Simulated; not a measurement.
All-electron atom: Ac III in [Rn] 7s1 (the NIST ground configuration). All-electron calculation, scalar-relativistic Kohn-Sham, BLYP, spin-polarised, spherical densities, finite nucleus; open shells are filled with parallel spins first (spin-orbit coupling, left out, can overturn this in heavy ions); Fermi nuclear charge, rms radius 5.6697 fm. Program: a radial shooting solver on a logarithmic mesh with Libxc functionals.

Normalised radial functions P(r) = r R(r), r in bohr:

```
   r/bohr * 6s down, o 7s up, + 7s down (the largest magnitude, 0.96, reaches the edge; | marks zero, & curves that meet)
 0.001986                             |&*
 0.002735                             |& *
 0.003736                             |& *
 0.005145                             |& *
 0.007029                             |& *
 0.009602                             |& *
  0.01322                             |&
  0.01807                            *&
  0.02468                          * &|
  0.03399                        *  & |
  0.04643                        *  & |
  0.06343                            *&
  0.08735                             | &  *
   0.1193                             |  &   *
   0.1643                             |&
   0.2245                     *    &  |
   0.3067                     *    &  |
   0.4224                             | &  *
   0.5771                             |     &        *
   0.7884                             |&  *
    1.086           *         &       |
    1.483  *                  &       |
    2.026          *                  |  &
    2.791                      *      |              &
    3.812                            *|                &
     5.25                             *         &
    7.172                             *  &
    9.798                             &
```

6s down: eigenvalue -54.257 eV, 5 radial nodes at r = 0.0163, 0.0666, 0.171, 0.379, 0.835 bohr, <r> = 1.59 bohr, 90 % of the charge inside 2.26 bohr. 7s up: eigenvalue -14.938 eV, 6 radial nodes at r = 0.0163, 0.0666, 0.171, 0.377, 0.811, 1.87 bohr, <r> = 3.69 bohr, 90 % of the charge inside 5.20 bohr. 7s down (empty): eigenvalue -14.427 eV, 6 radial nodes at r = 0.0163, 0.0666, 0.171, 0.377, 0.811, 1.87 bohr, <r> = 3.69 bohr, 90 % of the charge inside 5.22 bohr.

Time and hardware: the run behind this took 0.35 s (wall time) on one thread (processor not recorded).
